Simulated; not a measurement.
Q: Coulomb parameter of the 5d shell of neutral rhenium in the model configuration [Xe] 4f14 5d6 6s1, as a second difference U = [E(n + 0.25) + E(n - 0.25) - 2 E(n)] / (0.25)^2 with all orbitals relaxed. "Bare": the charge of the atom changes with n. "Screened": the 6s shell takes up the change at fixed total charge, which measures U(5d,5d) + U(6s,6s) - 2 U(5d,6s). All-electron calculation, scalar-relativistic Kohn-Sham, PBE, spin-unpolarised, spherical densities, point nucleus. Program: a radial shooting solver on a logarithmic mesh with Libxc functionals. Estimate both.

A: U(bare) = 7.837 eV, U(screened by 6s) = 0.641 eV, against the Slater integral F0(5d,5d) = 12.336 eV with frozen orbitals. The step up makes a negative ion, whose loosely bound charge lowers the bare value.

Run times: 5 timed runs behind this took 0.16 to 0.17 s of wall time each (median 0.16 s), on one thread (processor not recorded).
